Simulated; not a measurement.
A set of 12 reactions (β-hydride elimination), with CCSD(T)/CBS values in kJ/mol:

```tsv
reaction	ΔE
`C[O][In]([NH2])[NH2]` → `[NH2][InH][NH2]` + `C=O`	127.5
`CC(C)[O][Al]([Cl])[CH](C)C` → `CC(C)[O][AlH][Cl]` + `C=CC`	113.1
`CO[Si](S)(Cl)OC` → `CO[SiH](S)Cl` + `C=O`	226.5
`CNB(F)[SiH2]Cl` → `FB[SiH2]Cl` + `C=N`	284.2
`CC[SiH]([SiH3])Cl` → `[SiH3][SiH2]Cl` + `C=C`	146.9
`C[O][Al]([F])[F]` → `[F][AlH][F]` + `C=O`	230.4
`CN(C)BN` → `BN` + `C=NC`	207.9
`C[CH](C)[Mg][NH2]` → `[NH2][MgH]` + `C=CC`	94.1
`C[O][Mg][Br]` → `[MgH][Br]` + `C=O`	225.9
`CO[SiH2][GeH3]` → `[SiH3][GeH3]` + `C=O`	186.7
`CC(C)[O][Al]([Cl])[CH](C)C` → `C[CH](C)[AlH][Cl]` + `CC(C)=O`	209.7
`C[NH][SnH3]` → `[SnH4]` + `C=N`	114.5
```

Computed with an electronic-structure code on PBE0-D4/def2-TZVP structures; ΔE is electronic, products minus reactants. CCSD(T)/CBS is the MP2 limit (def2-TZVPP, def2-QZVPP) plus CCSD(T) − MP2 in def2-TZVPP, frozen cores. This one scheme is used for every species. Functionals use def2-TZVPP. B3LYP here is the variant with VWN-RPA as its local correlation; programs differ in this. def2 core potentials past Kr. For Br, Ge, In, Mg, Sn outer-core shells are correlated without core-valence functions, which leaves a few kJ/mol of doubt a bond. Scalar relativity is left out up to krypton. One conformer a species, not always the lowest.

Give the mean, mean absolute and largest difference (level minus CCSD(T)/CBS, kJ/mol) for: PBE-D4, r2SCAN-D4, B3LYP-D4, ωB97X-V, B2PLYP, r2SCAN, B3LYP, SCS-MP2/def2-TZVPP, CCSD/def2-TZVPP, CCSD(T)/def2-TZVPP, HF/def2-QZVPP, SCS-MP2/def2-QZVPP, HF/CBS(def2), MP2/CBS(def2). (Best estimate.)

The calculation gave: 
```tsv
level	mean	mean absolute	largest
PBE-D4	-4.1	8.6	-17.7
r2SCAN-D4	3.5	5.2	13.2
B3LYP-D4	-9.4	9.4	-15.9
ωB97X-V	0.9	4.8	10.7
B2PLYP	-13.0	13.0	-17.5
r2SCAN	0.6	4.5	10.4
B3LYP	-23.8	23.8	-32.9
SCS-MP2/def2-TZVPP	-7.5	7.5	-11.2
CCSD/def2-TZVPP	-7.4	7.4	-13.1
CCSD(T)/def2-TZVPP	-6.7	6.7	-14.7
HF/def2-QZVPP	-31.9	31.9	-48.2
SCS-MP2/def2-QZVPP	-3.8	3.8	-6.3
HF/CBS(def2)	-31.8	31.8	-48.3
MP2/CBS(def2)	12.4	12.4	16.1
```

The largest T1 diagnostic in the set is 0.015, for `C=O` (customary mark 0.02).

CCSD(T)/CBS is a level of theory with its own doubt, and the functionals carry their triple-zeta basis error, so these figures describe this set and don't rank the functionals.

Wall times of runs on species here (3 to 23 atoms): PBE-D4/def2-TZVPP single point (29 runs), 0.4 to 14 s each on 2 to 6 threads, plus one NVIDIA H100 GPU for 4 of the runs; r2SCAN-D4/def2-TZVPP single point (29 runs), 0.75 to 15 s each on 2 to 6 threads, plus one NVIDIA H100 GPU for 4 of the runs; MP2/def2-QZVPP single point (21 runs), 4.9 to 29 s each on 2 to 6 threads, plus one NVIDIA H100 GPU for 6 of the runs; PBE0-D4/def2-TZVP vibrational analysis (25 runs), 4 s to 3.6 min each on 2 to 4 threads, plus one NVIDIA H100 GPU for 2 of the runs. They ran on various AMD EPYC and Arm Neoverse processors (where recorded). Some hosts and some GPUs were shared, and the program was a development build.
